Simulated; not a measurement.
Isolated molecules relaxed with PBE0-D4/def2-TZVP; ΔE leaves out vibrations. CBS: MP2 limit from def2 TZ/QZ plus the TZ coupled-cluster correction, frozen cores. DFT in def2-TZVPP. def2 core potentials past Kr. For Sn outer-core shells are correlated without core-valence functions, which leaves a few kJ/mol of doubt a bond. Each species was taken in one conformer, which may not be the lowest.

Reaction (redistribution): `C[Si](O)(F)Cl` + `O=C=[N][Sn]([F])([F])[F]` → `C[Si](F)(Cl)N=C=O` + `[OH][Sn]([F])([F])[F]`

```csv
level,ΔE (kJ/mol)
BHLYP-D4,30.5
PBE-QIDH,30.1
r2SCANh,27.1
MP2/CBS(def2),26.6
```

**Question.** What does CCSD(T)/CBS give? (An estimate is asked.)

**Answer.** The program gave: +28.7 kJ/mol. The listed levels differ from it by 1.8, 1.4, -1.6, -2.1 kJ/mol.

Largest T1 diagnostic among the species: 0.016.

In def2-TZVPP, CCSD(T) changes the Hartree–Fock value by −6.5 kJ/mol (the triples alone add −1.2 kJ/mol) and MP2 changes it by −8.6 kJ/mol. From r2SCAN to r2SCAN0 (25 % exact exchange), in def2-TZVPP and without D4, ΔE moves by +4.0 kJ/mol. Leaving LDA and LC-ωPBE aside and taking each functional with its dispersion term where it has one, the values, not all of them listed here, spread over 10.7 kJ/mol, from BLYP-D4 to BHLYP-D4.

CCSD(T)/CBS has its own doubt, a few kJ/mol and more with outer-core shells, so smaller differences from it don't rank the levels.

Wall-clock times of runs on species here: PBE0-D4/def2-TZVP vibrational analysis (4 runs), 60 s to 2.5 min each. They ran on 2 to 4 threads of various AMD EPYC and Arm Neoverse processors (where recorded), plus one NVIDIA H100 GPU for one of the runs. Some shared hosts and GPUs; development build.
